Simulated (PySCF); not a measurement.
# Static response to an electric field

Compound: 2,3,4-trimethyl-2-pentene, C₈H₁₆.
Cartesian coordinates in Å at the PBE0-D3(BJ)/def2-SVP level; atoms count from 1:
```xyz
24
C8H16 angstrom
C      2.4336   -1.1305   -0.1263
C      1.3226   -0.1271    0.0171
C      1.8440    1.2359    0.3807
C      0.0160   -0.4257   -0.1592
C     -0.4590   -1.7964   -0.5643
C     -1.0966    0.5934    0.0259
C     -1.6203    1.0952   -1.3214
C     -2.2357    0.0581    0.8950
H      3.1398   -0.8229   -0.9172
H      3.0217   -1.1821    0.8062
H      2.0932   -2.1468   -0.3552
H      1.0774    2.0181    0.4242
H      2.6016    1.5580   -0.3541
H      2.3569    1.2107    1.3580
H     -1.3115   -1.7267   -1.2578
H     -0.8121   -2.3775    0.3048
H      0.3144   -2.3913   -1.0647
H     -0.6837    1.4625    0.5570
H     -2.4237    1.8361   -1.1817
H     -0.8170    1.5668   -1.9073
H     -2.0345    0.2723   -1.9261
H     -2.9630    0.8567    1.1097
H     -1.8599   -0.3248    1.8564
H     -2.7853   -0.7574    0.3993
```

Level: CAM-B3LYP/def2-SVPD (PySCF), static field, nuclei fixed, core orbitals frozen in the response. The polarisability tensor in these axes (au):

```
x   122.09   1.43   3.26
y     1.43  95.34   1.45
z     3.26   1.45  83.91
```

Problem. Diagonalise the tensor; give its mean and Δα, where Δα² is half the sum of the squared differences of the eigenvalues.

Solution. Principal values 83.48, 95.41 and 122.45 au; mean 100.45 au = 14.88 Å³ = 16.56 × 10⁻⁴⁰ C²·m²/J; Δα = 34.59 au (34 % of the mean).

Problem. What is the dipole moment?

Solution. 0.12 D at this geometry.

Problem. How large is μ²/3kT at 350 K beside α?

Solution. In Gaussian units μ²/3kT = 0.09 Å³ against 14.88 Å³, a ratio of 0.01; the Debye molar polarisation (4π/3)N_A(α + μ²/3kT) is 37.8 cm³/mol, leaving out the vibrational part.

Problem. What would n − 1 = 2πNα be for an ideal gas of these molecules at 400 K and 1 atm, electronic part alone?

Solution. N = p/kT = 1.8347 × 10¹⁹ cm⁻³, so n − 1 = 2π × N × 14.88 × 10⁻²⁴ cm³ = 1716 × 10⁻⁶ at long wavelengths, for an ideal gas.

Problem. Directions of the eigenvectors, and the extent of the frame along each?

Solution. Largest value along (0.99, 0.06, 0.09), where the nuclei span 5.81 Å; middle along (-0.07, 0.99, 0.11), 4.48 Å; least along (-0.08, -0.11, 0.99), 4.02 Å. The response follows the extents in order.

The structure is a single PBE0-D3(BJ)/def2-SVP conformer in the gas phase; no vibrational or solvent corrections.

Cost: the TDDFT CAM-B3LYP/def2-SVPD run behind this (24 atoms in its input) took 2.9 min (wall time) on one thread (processor not recorded).
